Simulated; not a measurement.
Start from `C[SiH2]N[SiH3]` and change one atom or group to get `BN([SiH3])[SiH2]C`.

PBE0-D4/def2-TZVP geometries, multiplicity 1. Each molecule was computed in one conformer, which needn't be the lowest.

```
                                          property  `C[SiH2]N[SiH3]`
               HOMO–LUMO gap (PBE/def2-TZVPP) / eV              5.39
                HOMO energy (PBE0/def2-TZVPP) / eV             -7.36
             HOMO–LUMO gap (B3LYP/def2-TZVPP) / eV              7.11
                 LUMO energy (PBE/def2-TZVPP) / eV             -0.65
size of the dipole moment (ωB97M-V/def2-TZVPP) / D              1.29
               LUMO energy (B3LYP/def2-TZVPP) / eV             -0.04
```

Problem. What does the change do to each property? (An estimate is asked.)

Solution. The calculation gave: 
```tsv
property	`BN([SiH3])[SiH2]C`	shift
HOMO–LUMO gap (PBE/def2-TZVPP) / eV	5.54	0.15
HOMO energy (PBE0/def2-TZVPP) / eV	-8.27	-0.91
HOMO–LUMO gap (B3LYP/def2-TZVPP) / eV	7.30	0.19
LUMO energy (PBE/def2-TZVPP) / eV	-1.50	-0.85
size of the dipole moment (ωB97M-V/def2-TZVPP) / D	1.12	-0.17
LUMO energy (B3LYP/def2-TZVPP) / eV	-0.75	-0.71
```

With PBE0 the HOMO falls by 0.91 eV and the LUMO falls by 0.73 eV, so the gap widens by about 0.18 eV. PBE moves the HOMO by -1.01 eV and ωB97M-V by -0.86 eV. Dipoles are sizes alone; their direction can turn.

B3LYP here is the variant with VWN-RPA as its local correlation; programs differ in this.

Positive LUMOs are unbound, so they and the gaps depend on the basis.

Wall times of runs on species here (13 to 15 atoms): PBE0-D4/def2-TZVPP single point (2 runs), 2 to 3 s each on 2 to 4 threads, plus one NVIDIA H100 GPU for one of the runs; PBE0-D4/def2-TZVP vibrational analysis (2 runs), 90 s to 1.8 min each on 2 to 4 threads, plus one NVIDIA H100 GPU for one of the runs. They ran on AMD EPYC 7R13 or Intel Xeon Platinum 8488C. The hosts and some GPUs were shared, so the times are rough. The program was a development build.
